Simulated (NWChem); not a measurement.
System: AlNH5O2F; SMILES of its parts N.[OH][Al]([OH])[F]

Input file for NWChem:

```
start job
memory heap 200 mb stack 900 mb global 1100 mb
geometry units angstroms noautosym
  Al     0.041397     0.006348    -0.228677
  F      1.711847     0.063442     0.068628
  O     -0.702987     1.502553    -0.705270
  H     -0.309345     2.046060    -1.403385
  O     -0.585776    -1.523789    -0.763114
  H     -0.156764    -2.001424    -1.488048
  N     -0.784894    -0.062999     1.614903
  H     -1.820784     0.199262     1.517740
  H     -0.327385     0.629095     2.292391
  H     -0.720146    -1.053591     2.018121
end
basis spherical
  * library def2-svp
end
dft
  xc xpbe96 cpbe96
  disp vdw 4
  grid fine
  iterations 150
end
driver
  maxiter 120
  tight
end
task dft optimize
task dft freq
```

The optimisation ended at a saddle point (imaginary frequency).

The level has its own optimisation; frequencies are unscaled.

Give the results of this calculation. (PBE-D3(BJ)/def2-SVP.) Quantities: r Al–F (Å); r Al–O (Å); r Al–N (Å); r H–O (Å); highest harmonic frequency (cm⁻¹); lowest (cm⁻¹); zero-point energy (kcal/mol); dipole (D).


```
Quantity                           Value
---------------------------------  -----
r Al–F (Å)                         1.699
r Al–O (Å)                         1.739
r Al–N (Å)                         2.012
r H–O (Å)                          0.968
highest harmonic frequency (cm⁻¹)   3832
lowest (cm⁻¹)                        -52
zero-point energy (kcal/mol)        41.6
dipole (D)                          3.23
```
